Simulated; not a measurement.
Question: The mean radii <r> (bohr) of the occupied orbitals of an atom or ion are listed with their occupations. All-electron calculation, scalar-relativistic Kohn-Sham, BP86, spin-polarised, spherical densities, finite nucleus; Fermi nuclear charge, rms radius of each element as measured or else 0.836 A^(1/3) + 0.57 fm. Program: a radial shooting solver on a logarithmic mesh with Libxc functionals.

| orbital | occ. | <r> |
|---|---|---|
| 1s down | 1 | 0.01388 |
| 1s up | 1 | 0.01388 |
| 2s up | 1 | 0.05827 |
| 2s down | 1 | 0.05827 |
| 2p up | 3 | 0.05412 |
| 2p down | 3 | 0.05412 |
| 3s up | 1 | 0.1503 |
| 3s down | 1 | 0.1503 |
| 3p up | 3 | 0.1543 |
| 3p down | 3 | 0.1543 |
| 3d up | 5 | 0.1403 |
| 3d down | 5 | 0.1402 |
| 4s up | 1 | 0.3260 |
| 4s down | 1 | 0.3260 |
| 4p up | 3 | 0.3506 |
| 4p down | 3 | 0.3506 |
| 4d up | 5 | 0.3642 |
| 4d down | 5 | 0.3642 |
| 4f up | 7 | 0.3622 |
| 4f down | 7 | 0.3622 |
| 5s up | 1 | 0.6825 |
| 5s down | 1 | 0.6819 |
| 5p up | 3 | 0.7684 |
| 5p down | 3 | 0.7675 |
| 5d up | 5 | 0.9076 |
| 5d down | 5 | 0.9061 |
| 6s up | 1 | 1.505 |
| 6s down | 1 | 1.509 |
| 6p up | 3 | 1.845 |
| 6p down | 3 | 1.857 |
| 5f up | 2 | 1.541 |
| 7s up | 1 | 3.724 |
| 7s down | 1 | 3.770 |

Name the element and its charge. Open shells, if any, are filled with parallel spins first.

Answer: Z = 91, protactinium, charge +1: Pa+ in [Rn] 5f2 7s2. The 1s radius gives Z: for a bare nucleus <r> = (2 gamma + 1)/(2Z) with gamma = sqrt(1 - (Z/c)^2), 0.01371 bohr for Z = 91, and screening makes it slightly larger (0.01388 here). The occupations add up to 90, and the charge is Z minus that.

Time and hardware: the run behind this took 0.27 s (wall time) on one thread (processor not recorded).
